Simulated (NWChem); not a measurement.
Species: C2H4O2Si; SMILES C1=CO[SiH2]O1

```xyz
9

C      0.0000    -0.6681     1.2804
C      0.0000     0.6681     1.2804
O      0.0000     1.2623     0.0201
Si     0.0000     0.0000    -1.1036
O      0.0000    -1.2623     0.0201
H      0.0000    -1.3429     2.1247
H      0.0000     1.3429     2.1247
H     -1.2153     0.0000    -1.9546
H      1.2153     0.0000    -1.9546
```
Atoms are numbered in this order, from 1.

Level: B3LYP/6-31G* (spherical d) (NWChem), optimised geometry, unscaled harmonic frequencies. 

```
frequency (cm⁻¹)  IR intensity (km/mol)
----------------  ---------------------
148                                 9.5
505                                 9.9
531                                 0.0
598                                 0.0
695                               145.1
743                                18.0
752                                 2.7
797                                 0.0
809                                63.5
820                                 0.0
903                                78.5
1041                              242.8
1077                               88.1
1089                              128.7
1227                              114.2
1357                               13.3
1687                               58.6
2270                              217.1
2274                              146.1
3270                                0.4
3294                                8.4
```

```json
{
 "zero_point_energy": "37.0 kcal/mol",
 "thermal correction to the enthalpy at 298.15 K (with zero-point energy)": "40.6 kcal/mol",
 "heat capacity Cv": "17.3 cal/(mol K)",
 "entropy at 298.15 K and 1 atm (symmetry number 2)": "69.5 cal/(mol K)",
 "dipole_moment": "0.26 D"
}
```

Rigid rotor and harmonic oscillator.
